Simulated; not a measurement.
Kr11+, 25 electrons, occupied as [Ne] 3s2 3p5.75 3d7 4f0.25 (fractional occupations, a model configuration). All-electron calculation, Dirac Kohn-Sham, B86b exchange with PBE correlation, spin-unpolarised, spherical densities, finite nucleus; open shells fill j = l - 1/2 first; Fermi nuclear charge, rms radius 4.1884 fm. Program: a radial shooting solver on a logarithmic mesh with Libxc functionals.

Unscreened Slater integrals over Kohn-Sham orbitals (hartree). Large and small components are both included. Empty in this configuration: 4f7/2.

\begin{tabular}{lr}
integral & value \\ \hline
F0(4f5/2,4f5/2) & 0.64604 \\
F2(4f5/2,4f5/2) & 0.34804 \\
F4(4f5/2,4f5/2) & 0.22891 \\
F0(4f5/2,3d5/2) & 0.81198 \\
F2(4f5/2,3d5/2) & 0.19823 \\
F4(4f5/2,3d5/2) & 0.093139 \\
G1(4f5/2,3d5/2) & 0.14132 \\
G3(4f5/2,3d5/2) & 0.082532 \\
G5(4f5/2,3d5/2) & 0.056932 \\
F0(4f5/2,3d3/2) & 0.81218 \\
F2(4f5/2,3d3/2) & 0.19684 \\
G1(4f5/2,3d3/2) & 0.13988 \\
G3(4f5/2,3d3/2) & 0.081661 \\
F0(4f5/2,3p3/2) & 0.81190 \\
F2(4f5/2,3p3/2) & 0.21374 \\
G2(4f5/2,3p3/2) & 0.10970 \\
G4(4f5/2,3p3/2) & 0.071960 \\
F0(4f5/2,4f7/2) & 0.64585 \\
F2(4f5/2,4f7/2) & 0.34798 \\
F4(4f5/2,4f7/2) & 0.22888 \\
G2(4f5/2,4f7/2) & 0.34780 \\
G4(4f5/2,4f7/2) & 0.22877 \\
G6(4f5/2,4f7/2) & 0.16804 \\
F0(3d5/2,3d5/2) & 1.8344 \\
F2(3d5/2,3d5/2) & 0.90853 \\
F4(3d5/2,3d5/2) & 0.57835 \\
F0(3d5/2,3d3/2) & 1.8394 \\
F2(3d5/2,3d3/2) & 0.91042 \\
G2(3d5/2,3d3/2) & 0.90805 \\
G4(3d5/2,3d3/2) & 0.57801 \\
F0(3d5/2,3p3/2) & 1.7778 \\
F2(3d5/2,3p3/2) & 0.86377 \\
G1(3d5/2,3p3/2) & 1.0102 \\
G3(3d5/2,3p3/2) & 0.64282 \\
F0(3d5/2,4f7/2) & 0.81141 \\
F2(3d5/2,4f7/2) & 0.19786 \\
F4(3d5/2,4f7/2) & 0.092902 \\
G1(3d5/2,4f7/2) & 0.14117 \\
G3(3d5/2,4f7/2) & 0.082450 \\
G5(3d5/2,4f7/2) & 0.056876 \\
F0(3d3/2,3d3/2) & 1.8445 \\
F2(3d3/2,3d3/2) & 0.91237 \\
F0(3d3/2,3p3/2) & 1.7822 \\
F2(3d3/2,3p3/2) & 0.86428 \\
G1(3d3/2,3p3/2) & 1.0085 \\
G3(3d3/2,3p3/2) & 0.64181 \\
F0(3d3/2,4f7/2) & 0.81161 \\
F2(3d3/2,4f7/2) & 0.19647 \\
G3(3d3/2,4f7/2) & 0.081380 \\
G5(3d3/2,4f7/2) & 0.056135 \\
F0(3p3/2,3p3/2) & 1.7481 \\
F2(3p3/2,3p3/2) & 0.88240 \\
F0(3p3/2,4f7/2) & 0.81134 \\
F2(3p3/2,4f7/2) & 0.21335 \\
G2(3p3/2,4f7/2) & 0.10952 \\
G4(3p3/2,4f7/2) & 0.071845 \\
F0(4f7/2,4f7/2) & 0.64566 \\
F2(4f7/2,4f7/2) & 0.34792 \\
F4(4f7/2,4f7/2) & 0.22886 \\
F6(4f7/2,4f7/2) & 0.16810 \\
\end{tabular}

Run time: the run behind this took 0.08 s of wall time on one thread (processor not recorded).
